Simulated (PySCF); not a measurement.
# A survey of $^{29}$Si NMR shifts

[PySCF 2.14: GFN2-xTB structure; σ from GIAO-PBE0/pcSseg-1; relativity neglected; a single conformation; in vacuum; one averaged value for each set of equivalent atoms]

Shieldings were converted by a linear fit to measured shifts: $^{29}$Si: δ = 279.94 − 0.822σ (rms 8.9 ppm, 72 shifts, 25.8 ppm with the 6 outliers that the fit left out vs TMS, solution or neat liquid). Occasional misses reach two or three times the rms, and more in compound classes unlike the fitted ones.

Task: Give the $^{29}$Si shifts of `P[SiH2][SiH2]C1CCCC1`, `[SiH3][SiH2]O[SiH2]CC1CC1`.

Result: 
```tsv
compound	environment	δ (ppm)
[PH2:1][SiH2:2][SiH2:3][CH:4]1[CH2:5][CH2:6][CH2:7][CH2:8]1	Si3: silicon bonded to C, Si, 2 H	-56.2
[PH2:1][SiH2:2][SiH2:3][CH:4]1[CH2:5][CH2:6][CH2:7][CH2:8]1	Si2: silicon bonded to P, Si, 2 H	-86.7
[SiH3:1][SiH2:2][O:3][SiH2:4][CH2:5][CH:6]1[CH2:7][CH2:8]1	Si4: silicon bonded to C, O, 2 H	-27.6
[SiH3:1][SiH2:2][O:3][SiH2:4][CH2:5][CH:6]1[CH2:7][CH2:8]1	Si2: silicon bonded to O, Si, 2 H	-30.9
[SiH3:1][SiH2:2][O:3][SiH2:4][CH2:5][CH:6]1[CH2:7][CH2:8]1	Si1: silicon bonded to Si, 3 H	-106.1
```

Task: Match the shifts -21.4, -68.2, -77.4 ppm to `C[SiH](C)/C=C/C(=O)OC=O`, `CC[C@H](C)n1ncc([SiH3])n1`, `CC(=O)[C@@H]1C[C@]1([SiH3])OC=O`.

Result: -21.4: C[SiH](C)/C=C/C(=O)OC=O (silicon bonded to 3 C, H); -68.2: CC(=O)[C@@H]1C[C@]1([SiH3])OC=O (silicon bonded to C, 3 H); -77.4: CC[C@H](C)n1ncc([SiH3])n1 (silicon bonded to C, 3 H).

Timing: 5 timed runs behind this (PBE0/pcSseg-1 NMR shielding; inputs of 20 to 23 atoms) took 58 s to 2 min of wall time each (median 1.9 min), on one thread of various Arm Neoverse and Intel Xeon processors. The hosts were shared, so the times are rough.
